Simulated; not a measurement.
Isoelectronic series with 63 electrons, each ion in its NIST ground configuration. All-electron calculation, scalar-relativistic Kohn-Sham, PBE, spin-polarised, spherical densities, finite nucleus; open shells are filled with parallel spins first (spin-orbit coupling, left out, can overturn this in heavy ions); Fermi nuclear charge, rms radius of each element as measured or else 0.836 A^(1/3) + 0.57 fm. Program: a radial shooting solver on a logarithmic mesh with Libxc functionals. Total energies (hartree) and mean radii <r> (bohr) (* marks an orbital that is empty in some or all of the ions):

ion             configuration  E (hartree)  6s down*  6s up*
Eu               [Xe] 4f7 6s2  -10843.6049     4.374   4.217
Lu8+   [Kr] 4d10 4f13 5s2 5p2  -14542.5009     2.140   2.128
Au16+  [Kr] 4d10 4f14 5s2 5p1  -18919.4476     1.497   1.496
Am32+  [Kr] 4d10 4f14 5s2 5p1  -29901.3118    0.9512  0.9513
Lr40+  [Kr] 4d10 4f14 5s2 5p1  -36672.1732    0.8017  0.8019

Estimate the row of Fr24+ ([Kr] 4d10 4f14 5s2 5p1).

Answer. E (hartree) -24016.3220; 6s down* 1.163; 6s up* 1.163.

Timing: 6 timed runs behind this needed 0.25 to 0.27 s of wall time each (median 0.26 s), on one thread (processor not recorded).
